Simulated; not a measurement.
Nudged elastic band run: C₂H₈N₂Si

Input file:

```yaml
crystal:
  periodic: [false, false, false]
  atoms:
    - { symbol: "N", position_ang: [-1.979741, 0.060117, 0.477552] }
    - { symbol: C, position_ang: [-0.771979, -0.38964, -0.146471] }
    - { symbol: "N", position_ang: [0.016684, 0.600902, -1.019789] }
    - { symbol: C, position_ang: [1.431682, 0.149025, -0.765157] }
    - { symbol: Si, position_ang: [0.841252, -0.672307, 0.856534] }
    - { symbol: H, position_ang: [-1.819601, 0.842576, 1.117708] }
    - { symbol: H, position_ang: [-2.68335, 0.344635, -0.211086] }
    - { symbol: H, position_ang: [-1.019838, -1.250309, -0.78891] }
    - { symbol: H, position_ang: [-0.107177, 1.530066, -0.597819] }
    - { symbol: H, position_ang: [2.150196, 0.978011, -0.721412] }
    - { symbol: H, position_ang: [1.761932, -0.543665, -1.553655] }
    - { symbol: H, position_ang: [1.314816, -2.00742, 1.380967] }
    - { symbol: H, position_ang: [0.885622, 0.323409, 1.986339] }
basis:
  gaussian: { orbitals: def2-mTZVP }
hamiltonian:
  xc: pbe
neb:
  order_check: false
  images: 7
  f_tol: 0.05
  max_iterations: 60
  final_atoms:
    - { symbol: "N", position_ang: [-1.89320714, -0.12532934, 0.10933971] }
    - { symbol: C, position_ang: [-0.52653727, -0.48528935, -0.28318084] }
    - { symbol: "N", position_ang: [0.09481183, 0.69671639, -0.95888479] }
    - { symbol: C, position_ang: [1.53665796, 0.24718548, -0.77755213] }
    - { symbol: Si, position_ang: [0.97160973, -0.70924118, 0.78786688] }
    - { symbol: H, position_ang: [-2.03322068, 0.71697452, 0.77679455] }
    - { symbol: H, position_ang: [-2.43239302, 0.12354358, -0.73646175] }
    - { symbol: H, position_ang: [-2.36136954, -0.92959202, 0.54241687] }
    - { symbol: H, position_ang: [0.01417974, 1.54564557, -0.34108208] }
    - { symbol: H, position_ang: [2.22796707, 1.09468308, -0.68397559] }
    - { symbol: H, position_ang: [1.83633378, -0.38105217, -1.62602059] }
    - { symbol: H, position_ang: [1.47988003, -2.0650168, 1.21807153] }
    - { symbol: H, position_ang: [1.10578551, 0.23617224, 1.98746922] }
  initial_path:
    images:
      - { positions_ang: [[-1.979741, 0.060117, 0.477552], [-0.771979, -0.38964, -0.146471], [0.016684, 0.600902, -1.019789], [1.431682, 0.149025, -0.765157], [0.841252, -0.672307, 0.856534], [-1.819601, 0.842576, 1.117708], [-2.68335, 0.344635, -0.211086], [-1.019838, -1.250309, -0.78891], [-0.107177, 1.530066, -0.597819], [2.150196, 0.978011, -0.721412], [1.761932, -0.543665, -1.553655], [1.314816, -2.00742, 1.380967], [0.885622, 0.323409, 1.986339]] }
      - { positions_ang: [[-1.94043125, 0.04380714, 0.43462816], [-0.73942601, -0.40857342, -0.17988347], [0.0133057, 0.60977119, -1.01056488], [1.44934129, 0.16544244, -0.76065267], [0.85407207, -0.66958218, 0.85112251], [-1.80607355, 0.85058715, 1.05966351], [-2.64257869, 0.33356605, -0.26317463], [-1.18017994, -1.25492583, -0.60166361], [-0.12365296, 1.54085016, -0.58455078], [2.14900984, 0.98823891, -0.69139228], [1.76931695, -0.53085294, -1.5369552], [1.34311766, -2.01321967, 1.30147119], [0.87467689, 0.31029102, 1.99675316]] }
      - { positions_ang: [[-1.9011215, 0.02749728, 0.39170432], [-0.70687301, -0.42750684, -0.21329594], [0.00992739, 0.61864037, -1.00134076], [1.46700058, 0.18185989, -0.75614834], [0.86689215, -0.66685737, 0.84571101], [-1.7925461, 0.8585983, 1.00161901], [-2.60180739, 0.3224971, -0.31526327], [-1.34052188, -1.25954266, -0.41441723], [-0.14012891, 1.55163432, -0.57128255], [2.14782369, 0.99846682, -0.66137255], [1.7767019, -0.51804089, -1.5202554], [1.37141931, -2.01901935, 1.22197538], [0.86373178, 0.29717303, 2.00716732]] }
      - { positions_ang: [[-1.86181176, 0.01118742, 0.34878048], [-0.67432002, -0.44644027, -0.24670841], [0.00654909, 0.62750956, -0.99211664], [1.48465987, 0.19827733, -0.751644], [0.87971222, -0.66413255, 0.84029952], [-1.77901865, 0.86660944, 0.94357452], [-2.56103608, 0.31142815, -0.3673519], [-1.50086382, -1.26415949, -0.22717084], [-0.15660487, 1.56241848, -0.55801433], [2.14663753, 1.00869473, -0.63135283], [1.78408684, -0.50522883, -1.5035556], [1.39972097, -2.02481902, 1.14247957], [0.85278667, 0.28405505, 2.01758148]] }
      - { positions_ang: [[-1.82250201, -0.00512244, 0.30585664], [-0.64176703, -0.46537369, -0.28012088], [0.00317078, 0.63637874, -0.98289253], [1.50231916, 0.21469477, -0.74713967], [0.89253229, -0.66140774, 0.83488802], [-1.7654912, 0.87462059, 0.88553002], [-2.52026478, 0.30035919, -0.41944054], [-1.66120575, -1.26877631, -0.03992446], [-0.17308083, 1.57320264, -0.54474611], [2.14545138, 1.01892264, -0.60133311], [1.79147179, -0.49241677, -1.4868558], [1.42802263, -2.03061869, 1.06298376], [0.84184156, 0.27093706, 2.02799564]] }
      - { positions_ang: [[-1.84017829, -0.03517416, 0.25672741], [-0.61295959, -0.4703526, -0.28088587], [0.02608104, 0.65146316, -0.97689059], [1.51090386, 0.22281745, -0.75474279], [0.91230165, -0.6733661, 0.82313274], [-1.83242357, 0.83520907, 0.85834616], [-2.49829684, 0.25615529, -0.49869584], [-1.8362467, -1.18398024, 0.10566087], [-0.12626568, 1.56631337, -0.4938301], [2.1660803, 1.03786275, -0.62199373], [1.80268729, -0.46457562, -1.521647], [1.44098698, -2.03921822, 1.1017557], [0.90782755, 0.26224586, 2.01786404]] }
      - { positions_ang: [[-1.85785458, -0.06522589, 0.20759817], [-0.58415215, -0.47533152, -0.28165086], [0.04899131, 0.66654757, -0.97088866], [1.51948856, 0.23094013, -0.7623459], [0.93207101, -0.68532446, 0.81137745], [-1.89935594, 0.79579756, 0.83116229], [-2.4763289, 0.21195139, -0.57795114], [-2.01128765, -1.09918416, 0.25124621], [-0.07945054, 1.5594241, -0.44291409], [2.18670922, 1.05680286, -0.64265435], [1.81390279, -0.43673447, -1.55643819], [1.45395133, -2.04781775, 1.14052765], [0.97381354, 0.25355465, 2.00773243]] }
      - { positions_ang: [[-1.87553086, -0.09527761, 0.15846894], [-0.55534471, -0.48031043, -0.28241585], [0.07190157, 0.68163198, -0.96488672], [1.52807326, 0.2390628, -0.76994902], [0.95184037, -0.69728282, 0.79962217], [-1.96628831, 0.75638604, 0.80397842], [-2.45436096, 0.16774748, -0.65720644], [-2.18632859, -1.01438809, 0.39683154], [-0.0326354, 1.55253484, -0.39199809], [2.20733815, 1.07574297, -0.66331497], [1.82511829, -0.40889332, -1.59122939], [1.46691568, -2.05641727, 1.17929959], [1.03979952, 0.24486344, 1.99760083]] }
      - { positions_ang: [[-1.89320714, -0.12532934, 0.10933971], [-0.52653727, -0.48528935, -0.28318084], [0.09481183, 0.69671639, -0.95888479], [1.53665796, 0.24718548, -0.77755213], [0.97160973, -0.70924118, 0.78786688], [-2.03322068, 0.71697452, 0.77679455], [-2.43239302, 0.12354358, -0.73646175], [-2.36136954, -0.92959202, 0.54241687], [0.01417974, 1.54564557, -0.34108208], [2.22796707, 1.09468308, -0.68397559], [1.83633378, -0.38105217, -1.62602059], [1.47988003, -2.0650168, 1.21807153], [1.10578551, 0.23617224, 1.98746922]] }
```

Command:

```bash
$ dft run input.yaml --threads 2 --pin off --max-ram 3072MiB --backend cpu --events-out ev --progress --plain --runs-dir out
```

Output, in part (warnings, iteration lines, the closing report on the highest movable image, with atoms numbered from 0):

```
NEB end point (image 0): max|allowed force component| = 1.011e-2 eV/Å (the criterion of neb.relax_end_points is 1.000e-2)
NEB end point (image 8): max|allowed force component| = 1.028e-2 eV/Å (the criterion of neb.relax_end_points is 1.000e-2)
NEB iter   1: max|band force component| = 3.720e0 eV/Å  barrier→ = 3.9391 eV  barrier← = 1.3089 eV  Δτ_max = 0.1972 Å  (277 SCF iters)
NEB iter   2: max|band force component| = 2.047e0 eV/Å  barrier→ = 3.5872 eV  barrier← = 0.9569 eV  Δτ_max = 0.1352 Å  (212 SCF iters)
NEB iter   3: max|band force component| = 6.264e-1 eV/Å  barrier→ = 3.5044 eV  barrier← = 0.8741 eV  Δτ_max = 0.1479 Å  (215 SCF iters)
NEB iter   4: max|band force component| = 8.730e-1 eV/Å  barrier→ = 3.4372 eV  barrier← = 0.8069 eV  CI = image 5  Δτ_max = 0.1074 Å  (218 SCF iters)
NEB iter   5: max|band force component| = 5.024e-1 eV/Å  barrier→ = 3.4870 eV  barrier← = 0.8567 eV  CI = image 5  Δτ_max = 0.0380 Å  (216 SCF iters)
NEB iter   6: max|band force component| = 1.210e-1 eV/Å  barrier→ = 3.4843 eV  barrier← = 0.8540 eV  CI = image 5  Δτ_max = 0.0440 Å  (220 SCF iters)
NEB iter   7: max|band force component| = 6.420e-2 eV/Å  barrier→ = 3.4821 eV  barrier← = 0.8518 eV  CI = image 5  Δτ_max = 0.0225 Å  (222 SCF iters)
NEB iter   8: max|band force component| = 5.142e-2 eV/Å  barrier→ = 3.4815 eV  barrier← = 0.8513 eV  CI = image 5  Δτ_max = 0.0140 Å  (225 SCF iters)
NEB iter   9: max|band force component| = 3.242e-2 eV/Å  barrier→ = 3.4813 eV  barrier← = 0.8510 eV  CI = image 5  Δτ_max = 0.0000 Å  (447 SCF iters)
Total energy: -13048.11523482 eV, -479.5093905494 hartree
Atom 0 at    -1.971666    -0.032456     0.248482 Å, force     0.013018    -0.005286     0.018951 eV/Å
Atom 1 at    -0.581583    -0.374809    -0.235220 Å, force    -0.013431     0.010437     0.008465 eV/Å
Atom 2 at     0.107745     0.672339    -1.046076 Å, force     0.005611    -0.002497     0.001459 eV/Å
Atom 3 at     1.528092     0.207076    -0.784170 Å, force    -0.005118    -0.001242     0.004763 eV/Å
Atom 4 at     0.922233    -0.653942     0.822551 Å, force     0.011368     0.005958    -0.005802 eV/Å
Atom 5 at    -2.125210     0.554349     1.111209 Å, force    -0.005146     0.010987    -0.003780 eV/Å
Atom 6 at    -2.553394     0.324289    -0.516333 Å, force     0.000925    -0.004321    -0.006835 eV/Å
Atom 7 at    -1.832491    -1.143957    -0.016996 Å, force    -0.001144    -0.007663    -0.013696 eV/Å
Atom 8 at     0.004719     1.585155    -0.553572 Å, force    -0.000385    -0.001818     0.002261 eV/Å
Atom 9 at     2.237546     1.041434    -0.718779 Å, force     0.000934    -0.002698    -0.000543 eV/Å
Atom 10 at     1.850830    -0.475560    -1.581217 Å, force    -0.001093     0.000962    -0.006363 eV/Å
Atom 11 at     1.355901    -2.026019     1.273151 Å, force    -0.001585    -0.001797     0.001438 eV/Å
Atom 12 at     1.077774     0.287500     2.011772 Å, force    -0.003955    -0.001022    -0.000317 eV/Å
Dipole moment:    -0.514261     0.256276     0.302695 e Å
```

The run converged. Neighbouring images differ by up to 1.4 eV, so the band resolves the path poorly. A vibrational analysis at the climbing image gives one clearly imaginary mode, 1493i cm⁻¹: a first-order saddle point. The orbitals stay closed-shell, which can raise the energy where a bond breaks towards radicals; this wasn't checked here.

Final band (atoms are numbered from 1 in the order of the input):

| image | path coordinate (Å) | energy (eV) | C2–H8 (Å) | N1–H8 (Å) |
| --- | --- | --- | --- | --- |
| 0 | 0.00 | 0.00 | 1.10 | 2.06 |
| 1 | 0.31 | 0.05 | 1.10 | 2.01 |
| 2 | 0.62 | 0.43 | 1.11 | 1.85 |
| 3 | 0.94 | 1.42 | 1.14 | 1.64 |
| 4 | 1.25 | 2.81 | 1.27 | 1.39 |
| 5 | 1.56 | 3.48 | 1.48 | 1.15 |
| 6 | 1.95 | 3.00 | 1.80 | 1.03 |
| 7 | 2.35 | 2.68 | 2.01 | 1.02 |
| 8 | 2.74 | 2.63 | 2.06 | 1.03 |

Time of the run: 2.9 min on 2 threads of Arm Neoverse V2 (shared host), peak memory 0.16 GiB.
